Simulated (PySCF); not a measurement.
The PySCF input:
```python
from pyscf import gto, scf

mol = gto.Mole()
mol.atom = '''
    B     0.86251219   -1.19327684    0.20470020
    N     1.39506126    0.13710217    0.26582380
    B     0.66986180    1.29721651    0.08876115
    N    -0.82466883    1.14092094   -0.19571883
    B    -1.41304089   -0.26903579   -0.26514000
    N    -0.54097915   -1.31871608   -0.06312431
    H     1.53770716   -2.12740221    0.36494437
    H     2.38574493    0.21228932    0.45529505
    H     1.11296446    2.37378670    0.14057704
    H    -1.03809559    1.62294398   -1.07286357
    H    -1.34412975    1.67284054    0.50748952
    H    -2.55236918   -0.38238491   -0.48219127
    H    -0.90438046   -2.26174200   -0.10372250
'''
mol.basis = '6-31g'
mol.charge = 1
mol.verbose = 4
mol.build()

mf = scf.RHF(mol)
mf = mf.density_fit(auxbasis='def2-universal-jkfit')
mf.kernel()
```

### Question
What does this run give for the nuclear repulsion energy, number of basis functions, HOMO energy, HOMO-LUMO gap, Mulliken (on the basis functions themselves) charges in atom order, total energy?

### Answer

```yaml
nuclear_repulsion_energy: 206.9976 Eh
number_of_basis_functions: 68
HOMO energy: -16.66 eV
HOMO-LUMO gap: 14.82 eV
Mulliken (on the basis functions themselves) charges in atom order: B1 0.78, N2 -1.02, B3 0.77, N4 -1.18, B5 0.77, N6 -1.02, H7 0.03, H8 0.42, H9 0.06, H10 0.45, H11 0.45, H12 0.06, H13 0.42
total_energy: -241.3907 Eh
```
